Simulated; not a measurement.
`N[SiH2]C[SiH2]N` + `BNC` → `BN(C)[SiH2]N` + `C[SiH2]N`  (ligand exchange at the Si–C bond)

Computed with an electronic-structure code on PBE0-D4/def2-TZVP structures; ΔE is electronic, products minus reactants. CCSD(T)/CBS adds triple-zeta CCSD(T) − MP2 to the extrapolated MP2 energy (def2 sets, frozen cores). Functionals use def2-TZVPP. B3LYP here is the variant with VWN-RPA as its local correlation; programs differ in this. One conformer a species, not always the lowest.

`N[SiH2]C[SiH2]N`:

Cartesian coordinates in Å:
```
N 1.211 -0.217 1.621
Si 1.390 -0.725 -0.010
C 0.533 0.469 -1.166
Si -1.169 0.956 -0.575
N -1.815 -0.348 0.370
H 0.287 -0.259 2.024
H 1.925 -0.439 2.296
H 0.838 -2.084 -0.308
H 2.855 -0.780 -0.271
H 0.467 0.016 -2.161
H 1.134 1.379 -1.263
H -1.121 2.129 0.336
H -2.016 1.340 -1.746
H -2.653 -0.175 0.905
H -1.867 -1.264 -0.051
```

`BNC`:

```xyz
9

B     1.326   -0.223    0.419
N    -0.056   -0.203    0.481
C    -0.964    0.263   -0.541
H     1.867    0.179   -0.572
H     1.940   -0.643    1.357
H    -0.515   -0.541    1.313
H    -0.386    0.606   -1.398
H    -1.635   -0.534   -0.875
H    -1.578    1.096   -0.184
```

`BN(C)[SiH2]N`:

```xyz
14

B    -0.082    0.368   -1.622
N     0.149    0.497   -0.255
C     0.681    1.728    0.317
Si   -0.160   -0.769    0.930
N    -0.781   -2.235    0.328
H     0.162    1.292   -2.349
H    -0.520   -0.660   -2.055
H     1.634    1.548    0.827
H     0.846    2.464   -0.470
H    -0.012    2.155    1.050
H    -1.132   -0.208    1.905
H     1.136   -1.045    1.603
H    -0.190   -2.852   -0.205
H    -1.732   -2.282   -0.001
```

`C[SiH2]N`:

```xyz
10

C     1.224   -0.643   -0.213
Si   -0.528   -0.030   -0.446
N    -1.166    0.959    0.810
H     1.531   -1.260   -1.063
H     1.313   -1.250    0.692
H     1.926    0.191   -0.131
H    -1.427   -1.211   -0.565
H    -0.582    0.773   -1.698
H    -1.432    0.559    1.694
H    -0.859    1.911    0.920
```

```json
{"level": "PBE-D4", "ΔE (kcal/mol)": "-6.2", "difference from CCSD(T)/CBS": "2.1"}
{"level": "r2SCAN-D4", "ΔE (kcal/mol)": "-7.7", "difference from CCSD(T)/CBS": "0.6"}
{"level": "PBE0-D4", "ΔE (kcal/mol)": "-6.6", "difference from CCSD(T)/CBS": "1.7"}
{"level": "B3LYP-D4", "ΔE (kcal/mol)": "-8.0", "difference from CCSD(T)/CBS": "0.3"}
{"level": "ωB97X-V", "ΔE (kcal/mol)": "-7.9", "difference from CCSD(T)/CBS": "0.4"}
{"level": "ωB97M-V", "ΔE (kcal/mol)": "-7.8", "difference from CCSD(T)/CBS": "0.5"}
{"level": "PBE", "ΔE (kcal/mol)": "-6.8", "difference from CCSD(T)/CBS": "1.5"}
{"level": "r2SCAN", "ΔE (kcal/mol)": "-7.8", "difference from CCSD(T)/CBS": "0.5"}
{"level": "B3LYP", "ΔE (kcal/mol)": "-9.0", "difference from CCSD(T)/CBS": "-0.7"}
{"level": "HF/def2-TZVPP", "ΔE (kcal/mol)": "-10.6", "difference from CCSD(T)/CBS": "-2.3"}
{"level": "SCS-MP2/def2-TZVPP", "ΔE (kcal/mol)": "-9.2", "difference from CCSD(T)/CBS": "-0.9"}
{"level": "CCSD(T)/def2-TZVPP", "ΔE (kcal/mol)": "-8.4", "difference from CCSD(T)/CBS": "-0.1"}
{"level": "HF/def2-QZVPP", "ΔE (kcal/mol)": "-10.9", "difference from CCSD(T)/CBS": "-2.6"}
{"level": "MP2/def2-QZVPP", "ΔE (kcal/mol)": "-8.9", "difference from CCSD(T)/CBS": "-0.6"}
{"level": "HF/CBS(def2)", "ΔE (kcal/mol)": "-10.9", "difference from CCSD(T)/CBS": "-2.6"}
{"level": "CCSD/CBS(def2)", "ΔE (kcal/mol)": "-8.6", "difference from CCSD(T)/CBS": "-0.3"}
{"level": "CCSD(T)/CBS", "ΔE (kcal/mol)": "-8.3", "difference from CCSD(T)/CBS": "0"}
```

Largest T1 diagnostic among the species: 0.012.

The D4 term adds +1.0 kcal/mol with B3LYP and +0.6 kcal/mol with PBE0; it sums over pairs of atoms, weighted by their polarisabilities, and B3LYP, whose exchange is more repulsive, gets the larger term. In def2-TZVPP, CCSD(T) changes the Hartree–Fock value by +2.2 kcal/mol (the triples alone add +0.2 kcal/mol) and MP2 changes it by +1.8 kcal/mol.

CCSD(T)/CBS has its own doubt, a few kJ/mol and more with outer-core shells, so smaller differences from it don't rank the levels.

Wall-clock times of runs on species here (9 to 15 atoms): PBE0-D4/def2-TZVPP single point (4 runs), 0.85 to 3 s each on 2 to 4 threads, plus one NVIDIA H100 GPU for one of the runs; B3LYP-D4/def2-TZVPP single point (4 runs), 1.1 to 5.5 s each on 2 to 4 threads, plus one NVIDIA H100 GPU for one of the runs; wB97X-V/def2-TZVPP single point (4 runs), 2.5 to 8.5 s each on 2 to 4 threads, plus one NVIDIA H100 GPU for one of the runs; wB97M-V/def2-TZVPP single point (4 runs), 3 to 12 s each on 2 to 4 threads, plus one NVIDIA H100 GPU for one of the runs; PBE0-D4/def2-TZVP relaxation (4 runs), 4.7 to 42 s each on 2 to 4 threads, plus one NVIDIA H100 GPU for one of the runs; PBE0-D4/def2-TZVP vibrational analysis (2 runs), 28 to 96 s each on 2 to 4 threads. They ran on AMD EPYC 7R13 or Arm Neoverse V2 (where recorded). Some hosts and some GPUs were shared, so the times are rough. The program was a development build.
